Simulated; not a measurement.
A set of 12 reactions (group exchange), with CCSD(T)/CBS values in kJ/mol:

```csv
reaction,ΔE
`ClC[SiH2][SeH]` + `[SbH3]` → `ClC[SiH2][SbH2]` + H₂Se,28.6
`[SiH3][O][Al]([SH])[Cl]` + CH₄ → `[CH3][Al]([Cl])[O][SiH3]` + H₂S,109.9
`C=N[SiH2]S` + `BF` → `FB[SiH2]S` + `C=N`,68.7
`B[CH2][AlH][OH]` + `C#CS` → `[OH][AlH][C]#CS` + `BC`,-34.9
`OB[TeH]` + `N=CS` → `N=C(S)[TeH]` + `BO`,79.0
`N[SiH](F)[SiH2]F` + `C=C` → `C=C[SiH](F)[SiH2]F` + NH₃,63.3
`B[CH2][AlH2]` + `O=CO[SiH3]` → `O=[C]([AlH2])O[SiH3]` + `BC`,42.8
`FC(F)(F)O[SiH3]` + `C[CH2][AlH][AlH2]` → `C[CH]([SiH3])[AlH][AlH2]` + `OC(F)(F)F`,75.8
`C[BH][GaH2]` + `C#C[SiH3]` → `C#C[SiH2][GaH2]` + `BC`,-27.5
`NCB(O)Cl` + CH₄ → `CB(Cl)CN` + H₂O,121.9
`C[CH2][SbH2]` + `N[SiH](N)O` → `N[SiH](O)[SbH2]` + `CCN`,94.5
`[OH][GaH][SiH2]F` + `FC[SiH3]` → `FC[SiH2][SiH2]F` + `[OH][GaH2]`,16.0
```

Gas-phase electronic energies from the program, PBE0-D4/def2-TZVP geometries. CCSD(T)/CBS is the MP2 limit (def2-TZVPP, def2-QZVPP) plus CCSD(T) − MP2 in def2-TZVPP, frozen cores. This one scheme is used for every species. Functionals use def2-TZVPP. B3LYP here is the variant with VWN-RPA as its local correlation; programs differ in this. def2 core potentials past Kr. For Ga, Sb, Se, Te outer-core shells are correlated without core-valence functions, which leaves a few kJ/mol of doubt a bond. Scalar relativity is left out up to krypton. Each species was taken in one conformer, which may not be the lowest.

(1) Give the mean, mean absolute and largest difference (level minus CCSD(T)/CBS, kJ/mol) for: PBE-D4, r2SCAN-D4, B3LYP-D4, ωB97M-V, B2PLYP, r2SCAN, PBE0, HF/def2-TZVPP, CCSD/def2-TZVPP, HF/def2-QZVPP, MP2/def2-QZVPP, SCS-MP2/def2-QZVPP, MP2/CBS(def2), CCSD/CBS(def2). (Best estimate.)

The largest T1 diagnostic in the set is 0.016, for `O=[C]([AlH2])O[SiH3]` (customary mark 0.02).

CCSD(T)/CBS is a level of theory with its own doubt, and the functionals carry their triple-zeta basis error, so these figures describe this set and don't rank the functionals.

Results:

(1) Computed: 
```tsv
level	mean	mean absolute	largest
PBE-D4	-4.7	6.3	-20.4
r2SCAN-D4	0.2	3.6	7.0
B3LYP-D4	-0.7	3.0	7.9
ωB97M-V	0.9	2.6	5.7
B2PLYP	1.7	3.6	10.1
r2SCAN	0.6	3.7	7.7
PBE0	-1.8	5.4	-16.5
HF/def2-TZVPP	5.3	10.6	25.3
CCSD/def2-TZVPP	1.3	2.5	6.0
HF/def2-QZVPP	5.5	10.6	27.0
MP2/def2-QZVPP	1.8	2.8	12.1
SCS-MP2/def2-QZVPP	2.0	3.6	10.4
MP2/CBS(def2)	1.5	2.8	12.1
CCSD/CBS(def2)	0.8	1.2	4.2
```

Wall times of runs on species here (3 to 15 atoms): PBE0-D4/def2-TZVPP single point (45 runs), 0.2 to 6.5 s each on 2 to 4 threads, plus one NVIDIA H100 GPU for one of the runs; r2SCAN-D4/def2-TZVPP single point (45 runs), 0.45 to 12 s each on 2 to 4 threads, plus one NVIDIA H100 GPU for one of the runs; MP2/def2-QZVPP single point (30 runs), 4.5 to 39 s each on 2 to 4 threads, plus one NVIDIA H100 GPU for one of the runs; PBE0-D4/def2-TZVP vibrational analysis (37 runs), 0.8 s to 4.2 min each on 2 to 4 threads. They ran on various AMD EPYC, Arm Neoverse and Intel Xeon processors (where recorded). Some hosts and some GPUs were shared, so the times are rough. The program was a development build.
